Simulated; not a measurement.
A short molecular-dynamics run on cis-WO2(acac)2 (C₁₀H₁₄O₆W).

```yaml
crystal:
  periodic: [false, false, false]
  atoms:
    - {symbol: W, position_ang: [1.370778, 0.014099, 1.382434]}
    - {symbol: O, position_ang: [1.146646, -0.106562, 3.095165]}
    - {symbol: O, position_ang: [3.083417, 0.149930, 1.166228]}
    - {symbol: O, position_ang: [-0.842766, -0.035879, 1.059211]}
    - {symbol: C, position_ang: [-1.684486, 0.884613, 0.819791]}
    - {symbol: C, position_ang: [-3.120033, 0.458043, 0.636037]}
    - {symbol: C, position_ang: [-1.333128, 2.263145, 0.733698]}
    - {symbol: C, position_ang: [-0.033606, 2.739879, 0.922146]}
    - {symbol: C, position_ang: [0.284399, 4.206729, 0.857777]}
    - {symbol: O, position_ang: [1.000994, 1.987571, 1.165377]}
    - {symbol: H, position_ang: [-3.789368, 1.293237, 0.360278]}
    - {symbol: H, position_ang: [-3.168644, -0.333005, -0.139571]}
    - {symbol: H, position_ang: [-3.480777, -0.002285, 1.579177]}
    - {symbol: H, position_ang: [-2.124674, 2.995111, 0.526178]}
    - {symbol: H, position_ang: [-0.608851, 4.825598, 0.656947]}
    - {symbol: H, position_ang: [1.044749, 4.381536, 0.068692]}
    - {symbol: H, position_ang: [0.746951, 4.522204, 1.816050]}
    - {symbol: O, position_ang: [1.176363, -1.965041, 1.031213]}
    - {symbol: C, position_ang: [0.951561, -2.730475, 0.002035]}
    - {symbol: C, position_ang: [0.902553, -4.194812, 0.334109]}
    - {symbol: C, position_ang: [0.768344, -2.268975, -1.303678]}
    - {symbol: C, position_ang: [0.839408, -0.892926, -1.667969]}
    - {symbol: C, position_ang: [0.662278, -0.483042, -3.109206]}
    - {symbol: O, position_ang: [1.060139, 0.038798, -0.833585]}
    - {symbol: H, position_ang: [0.716420, -4.824848, -0.554491]}
    - {symbol: H, position_ang: [1.860941, -4.493886, 0.807193]}
    - {symbol: H, position_ang: [0.109718, -4.371905, 1.089997]}
    - {symbol: H, position_ang: [0.576635, -3.011263, -2.089561]}
    - {symbol: H, position_ang: [0.395293, -1.326952, -3.770948]}
    - {symbol: H, position_ang: [1.605423, -0.022203, -3.469282]}
    - {symbol: H, position_ang: [-0.116689, 0.303554, -3.171412]}
basis:
  gaussian: {orbitals: def2-SVP}
hamiltonian: {xc: {name: PBE}, dispersion: d4}
md: {timestep: 0.5 fs, n_steps: 15, ensemble: nvt_langevin, temperature: 1500, initial_velocities: maxwell_boltzmann, friction: 0.01, seed: 743}
scf: {omitted_lower_state_checks: [starts]}
```

```sh
$ dft run in.yaml --threads 2 --pin off --events-out ev --progress --plain --max-ram 32768MiB --backend cuda --devices 0, --max-vram 18GiB
```

```tsv
step	time (fs)	potential energy (eV)	kinetic (eV)	T (K)
0	0.0	-24672.0893	5.8167	1452
1	0.5	-24671.9743	5.8050	1449
2	1.0	-24671.6424	5.4730	1366
3	1.5	-24671.1625	4.9090	1225
4	2.0	-24670.6314	4.3955	1097
5	2.5	-24670.1464	3.8888	970
6	3.0	-24669.7487	3.6355	907
7	3.5	-24669.4365	3.2791	818
8	4.0	-24669.2137	3.1611	789
9	4.5	-24669.0643	2.9395	734
10	5.0	-24668.9859	2.8780	718
11	5.5	-24668.9514	2.8576	713
12	6.0	-24668.9313	2.8721	717
13	6.5	-24668.9026	2.7898	696
14	7.0	-24668.8327	2.7446	685
15	7.5	-24668.7310	2.7384	683
```

Velocities are drawn at the set temperature; a run this short doesn't reach equilibrium. Under Langevin dynamics the printed temperature counts 3N degrees of freedom, so it starts below the set value.

In the def2 sets W takes a core potential; there is no spin–orbit coupling.

Frames (Å, forces in eV/Å):

```xyz
31
time=0.0 fs
W     1.371    0.014    1.382    0.002    0.000    0.002
O     1.147   -0.107    3.095    0.000    0.001    0.001
O     3.083    0.150    1.166    0.001   -0.001    0.000
O    -0.843   -0.036    1.059   -0.025    0.023   -0.006
C    -1.684    0.885    0.820    0.017   -0.007    0.007
C    -3.120    0.458    0.636    0.000   -0.004   -0.003
C    -1.333    2.263    0.734    0.005   -0.004    0.000
C    -0.034    2.740    0.922    0.010   -0.011    0.002
C     0.284    4.207    0.858    0.001    0.008    0.003
O     1.001    1.988    1.165   -0.028    0.019   -0.004
H    -3.789    1.293    0.360    0.005   -0.003    0.001
H    -3.169   -0.333   -0.140    0.000    0.003    0.004
H    -3.481   -0.002    1.579    0.000    0.001   -0.002
H    -2.125    2.995    0.526    0.010   -0.009    0.003
H    -0.609    4.826    0.657    0.011   -0.009    0.002
H     1.045    4.382    0.069   -0.005    0.001    0.006
H     0.747    4.522    1.816   -0.005   -0.003   -0.012
O     1.176   -1.965    1.031   -0.004   -0.020   -0.029
C     0.952   -2.730    0.002    0.001    0.011    0.012
C     0.903   -4.195    0.334    0.004   -0.008    0.001
C     0.768   -2.269   -1.304    0.000    0.004    0.005
C     0.839   -0.893   -1.668    0.008    0.008    0.016
C     0.662   -0.483   -3.109   -0.002    0.004    0.002
O     1.060    0.039   -0.834   -0.006   -0.023   -0.025
H     0.716   -4.825   -0.554    0.002    0.009    0.011
H     1.861   -4.494    0.807   -0.011    0.003   -0.005
H     0.110   -4.372    1.090    0.006   -0.001   -0.005
H     0.577   -3.011   -2.090    0.003    0.009    0.009
H     0.395   -1.327   -3.771    0.000    0.001    0.003
H     1.605   -0.022   -3.469   -0.001    0.000    0.000
H    -0.117    0.304   -3.171    0.002   -0.002    0.001
31
time=1.0 fs
W     1.369    0.011    1.383   -0.078   -0.163    0.077
O     1.146   -0.106    3.097   -0.009    0.025   -0.027
O     3.083    0.157    1.175   -0.044    0.006   -0.043
O    -0.841   -0.031    1.057   -0.612    0.767   -0.271
C    -1.695    0.912    0.809    1.017   -1.847    0.560
C    -3.119    0.458    0.630   -0.877    1.345    0.292
C    -1.316    2.264    0.736    1.442   -0.856    0.323
C    -0.016    2.749    0.921   -0.622   -0.266   -0.123
C     0.282    4.217    0.852   -0.808    0.830   -0.584
O     0.992    1.982    1.153    0.629    0.084    0.115
H    -3.767    1.367    0.374    0.402   -1.102    0.048
H    -3.190   -0.344   -0.121    0.036    0.010   -0.356
H    -3.535   -0.003    1.564    0.348    0.256   -0.147
H    -2.053    2.973    0.572   -1.868    1.712   -0.493
H    -0.673    4.870    0.705    1.456   -0.968   -0.079
H     1.086    4.394    0.076   -0.667    0.039    0.290
H     0.736    4.529    1.800    0.227    0.091    0.454
O     1.176   -1.964    1.030    0.006   -0.171   -0.223
C     0.952   -2.740   -0.005    0.221   -0.155    1.323
C     0.910   -4.199    0.341    0.120   -0.744   -0.909
C     0.780   -2.277   -1.281   -0.614    0.100   -2.542
C     0.841   -0.897   -1.663    0.107    0.787    0.075
C     0.653   -0.469   -3.122    1.164   -1.818    0.297
O     1.069    0.041   -0.834   -0.030   -0.191   -0.120
H     0.658   -4.842   -0.566    0.411    0.535    0.800
H     1.878   -4.516    0.809   -0.267    0.111   -0.305
H     0.144   -4.391    1.103   -0.311    0.073    0.311
H     0.529   -2.968   -2.150    0.369    0.363    1.157
H     0.419   -1.409   -3.711    0.125    1.035    0.000
H     1.591    0.035   -3.482   -0.191   -0.481    0.102
H    -0.089    0.302   -3.214   -1.083    0.593   -0.002
31
time=2.5 fs
W     1.366    0.006    1.385   -0.138   -0.322    0.148
O     1.146   -0.103    3.100   -0.021    0.050   -0.070
O     3.084    0.165    1.188   -0.157    0.009   -0.090
O    -0.836   -0.022    1.053   -1.142    1.439   -0.548
C    -1.707    0.951    0.795    2.004   -4.287    1.209
C    -3.117    0.457    0.623   -1.558    2.727    0.689
C    -1.287    2.261    0.742    2.122   -0.704    0.330
C     0.012    2.766    0.921   -1.583   -0.541   -0.318
C     0.279    4.235    0.843   -1.157    1.503   -0.415
O     0.980    1.975    1.135    1.736    0.040    0.308
H    -3.729    1.448    0.396    0.473   -2.051   -0.077
H    -3.217   -0.358   -0.097    0.118    0.006   -0.811
H    -3.612   -0.004    1.534    0.807    0.527   -0.169
H    -1.989    2.966    0.631   -3.213    3.062   -0.729
H    -0.739    4.926    0.770    2.488   -1.700   -0.407
H     1.129    4.420    0.095   -1.180    0.093    0.381
H     0.719    4.552    1.791    0.343    0.071    0.631
O     1.176   -1.964    1.031    0.062   -0.356   -0.391
C     0.957   -2.755   -0.011    0.436   -0.308    3.015
C     0.917   -4.203    0.352    0.082   -1.715   -1.811
C     0.797   -2.288   -1.253   -1.400    0.848   -5.491
C     0.843   -0.902   -1.659    0.286    1.786    0.440
C     0.644   -0.450   -3.141    2.310   -3.813    0.811
O     1.083    0.044   -0.835   -0.102   -0.527   -0.367
H     0.579   -4.871   -0.581    0.956    1.162    1.734
H     1.898   -4.548    0.810   -0.527    0.257   -0.652
H     0.195   -4.406    1.140   -0.609    0.155    0.538
H     0.462   -2.894   -2.208    0.812    0.227    2.143
H     0.461   -1.510   -3.637    0.159    2.370   -0.184
H     1.570    0.113   -3.491   -0.269   -1.037    0.197
H    -0.063    0.315   -3.270   -2.137    1.028   -0.047
31
time=3.5 fs
W     1.363    0.003    1.386   -0.145   -0.387    0.151
O     1.145   -0.099    3.103   -0.032    0.058   -0.079
O     3.084    0.170    1.195   -0.256    0.004   -0.112
O    -0.834   -0.016    1.050   -1.307    1.656   -0.662
C    -1.714    0.973    0.787    2.328   -5.587    1.533
C    -3.120    0.459    0.619   -1.504    3.081    0.818
C    -1.267    2.257    0.746    0.582    1.451    0.025
C     0.029    2.778    0.920   -2.182   -0.652   -0.458
C     0.277    4.248    0.837   -0.924    1.718    0.231
O     0.973    1.973    1.121    2.476   -0.091    0.442
H    -3.695    1.473    0.409    0.186   -2.096   -0.268
H    -3.228   -0.362   -0.089    0.162    0.028   -0.990
H    -3.655    0.003    1.512    0.999    0.580   -0.048
H    -1.984    2.997    0.660   -2.046    1.874   -0.539
H    -0.750    4.950    0.817    2.578   -1.831   -0.703
H     1.146    4.443    0.110   -1.298    0.128    0.322
H     0.710    4.566    1.798    0.307   -0.057    0.411
O     1.175   -1.965    1.031    0.112   -0.436   -0.476
C     0.962   -2.766   -0.015    0.537   -0.334    4.017
C     0.921   -4.206    0.358    0.048   -2.095   -1.791
C     0.805   -2.297   -1.239   -1.726    1.627   -6.805
C     0.846   -0.904   -1.656    0.367    2.243    0.670
C     0.641   -0.440   -3.154    2.073   -4.038    1.138
O     1.092    0.045   -0.835   -0.140   -0.704   -0.515
H     0.540   -4.875   -0.576    1.134    1.237    1.923
H     1.911   -4.568    0.808   -0.691    0.362   -0.837
H     0.228   -4.408    1.175   -0.623    0.222    0.465
H     0.429   -2.841   -2.222    0.945   -0.161    2.303
H     0.487   -1.554   -3.597    0.100    2.882   -0.414
H     1.551    0.149   -3.499   -0.116   -1.190    0.199
H    -0.067    0.338   -3.306   -1.947    0.511    0.050
31
time=5.0 fs
W     1.361   -0.003    1.389   -0.171   -0.357    0.030
O     1.144   -0.095    3.104   -0.066    0.056    0.012
O     3.083    0.179    1.206   -0.325   -0.016   -0.134
O    -0.832   -0.004    1.046   -1.389    1.693   -0.729
C    -1.721    0.996    0.780    2.634   -6.496    1.804
C    -3.125    0.466    0.613   -1.120    2.792    0.415
C    -1.239    2.256    0.753   -1.992    4.577   -0.275
C     0.053    2.799    0.921   -2.870   -0.970   -0.610
C     0.272    4.268    0.828   -0.229    1.680    1.647
O     0.966    1.970    1.101    3.316   -0.193    0.589
H    -3.653    1.472    0.409   -0.352   -1.549   -0.521
H    -3.244   -0.356   -0.105    0.276    0.288   -0.817
H    -3.703    0.028    1.475    1.045    0.433    0.312
H    -2.002    3.070    0.688    0.043   -0.413   -0.323
H    -0.716    4.955    0.882    1.945   -1.550   -1.101
H     1.141    4.486    0.138   -1.006    0.210   -0.042
H     0.705    4.595    1.816    0.175   -0.355   -0.170
O     1.175   -1.968    1.029    0.188   -0.533   -0.489
C     0.968   -2.783   -0.015    0.599   -0.122    4.599
C     0.924   -4.213    0.364   -0.326   -2.206   -1.100
C     0.812   -2.310   -1.227   -1.774    2.737   -7.152
C     0.851   -0.905   -1.649    0.387    2.503    0.730
C     0.640   -0.433   -3.172    0.912   -2.624    1.538
O     1.105    0.045   -0.835   -0.136   -0.728   -0.511
H     0.490   -4.860   -0.547    1.206    1.010    1.749
H     1.922   -4.595    0.787   -0.755    0.398   -0.912
H     0.259   -4.400    1.228   -0.309    0.314    0.032
H     0.402   -2.767   -2.203    0.811   -0.984    1.769
H     0.522   -1.563   -3.548    0.000    2.743   -0.946
H     1.527    0.198   -3.505    0.034   -1.346    0.190
H    -0.106    0.377   -3.362   -0.752   -0.990    0.417
31
time=6.0 fs
W     1.360   -0.007    1.391   -0.166   -0.250   -0.049
O     1.144   -0.093    3.106   -0.095    0.047    0.052
O     3.082    0.183    1.213   -0.350   -0.041   -0.141
O    -0.831    0.004    1.041   -1.426    1.600   -0.729
C    -1.725    1.004    0.777    2.934   -6.338    1.906
C    -3.130    0.472    0.610   -0.513    2.273   -0.093
C    -1.223    2.260    0.759   -3.176    5.358   -0.332
C     0.065    2.815    0.923   -2.993   -1.330   -0.700
C     0.268    4.283    0.822    0.690    1.261    2.531
O     0.965    1.967    1.089    3.513   -0.054    0.620
H    -3.629    1.454    0.401   -0.811   -0.771   -0.710
H    -3.251   -0.343   -0.124    0.333    0.412   -0.622
H    -3.721    0.053    1.450    0.850    0.172    0.750
H    -2.019    3.107    0.703    0.828   -1.242   -0.273
H    -0.672    4.941    0.915    0.936   -0.957   -1.237
H     1.128    4.529    0.154   -0.704    0.219   -0.329
H     0.710    4.610    1.828    0.065   -0.527   -0.555
O     1.175   -1.968    1.026    0.228   -0.642   -0.436
C     0.971   -2.797   -0.009    0.534    0.440    4.004
C     0.927   -4.221    0.365   -0.706   -1.763    0.070
C     0.816   -2.317   -1.228   -1.457    3.236   -5.961
C     0.855   -0.902   -1.644    0.363    2.383    0.640
C     0.641   -0.432   -3.182    0.347   -1.253    1.787
O     1.114    0.044   -0.835   -0.107   -0.612   -0.400
H     0.469   -4.834   -0.497    0.941    0.435    0.974
H     1.923   -4.605    0.756   -0.533    0.270   -0.767
H     0.270   -4.394    1.264    0.091    0.373   -0.422
H     0.395   -2.727   -2.176    0.488   -1.613    0.924
H     0.538   -1.537   -3.524   -0.054    2.059   -1.367
H     1.517    0.223   -3.507   -0.003   -1.445    0.206
H    -0.138    0.392   -3.398   -0.047   -1.698    0.658
31
time=7.5 fs
W     1.359   -0.012    1.396    0.025   -0.024   -0.275
O     1.142   -0.093    3.108   -0.149    0.032    0.182
O     3.083    0.186    1.223   -0.503   -0.105   -0.119
O    -0.833    0.017    1.034   -1.386    1.342   -0.700
C    -1.725    1.007    0.772    3.230   -5.469    2.009
C    -3.137    0.481    0.607    0.720    1.781   -0.958
C    -1.204    2.275    0.769   -4.166    5.106   -0.353
C     0.077    2.839    0.926   -2.712   -1.902   -0.823
C     0.263    4.309    0.815    3.136   -0.574    3.177
O     0.966    1.960    1.072    3.397    0.393    0.608
H    -3.612    1.423    0.379   -1.369    0.480   -0.947
H    -3.255   -0.306   -0.157    0.357    0.272   -0.483
H    -3.731    0.095    1.415    0.269   -0.385    1.649
H    -2.024    3.131    0.721    1.153   -1.526   -0.256
H    -0.590    4.914    0.950   -1.826    0.814   -1.050
H     1.102    4.601    0.171   -0.239    0.212   -0.709
H     0.725    4.621    1.839   -0.008   -0.607   -0.854
O     1.173   -1.969    1.024    0.275   -0.830   -0.321
C     0.975   -2.818    0.004    0.363    1.575    2.401
C     0.930   -4.236    0.363   -0.365   -0.082    2.875
C     0.820   -2.325   -1.235   -0.701    3.519   -3.254
C     0.862   -0.895   -1.638    0.161    1.738    0.307
C     0.644   -0.433   -3.194   -0.148    1.020    2.483
O     1.125    0.040   -0.833   -0.015   -0.265   -0.164
H     0.459   -4.788   -0.405   -0.360   -1.256   -1.386
H     1.920   -4.623    0.702   -0.052    0.035   -0.482
H     0.291   -4.381    1.313    0.542    0.354   -0.972
H     0.392   -2.706   -2.135   -0.125   -2.298   -0.531
H     0.560   -1.468   -3.515   -0.187    0.021   -2.055
H     1.509    0.230   -3.501    0.098   -1.282    0.119
H    -0.180    0.386   -3.441    0.583   -2.087    0.879
```

Run time 58 s (2 threads of AMD EPYC 7R13 on a shared host and a share (18 GiB) of an NVIDIA H100 80GB HBM3).
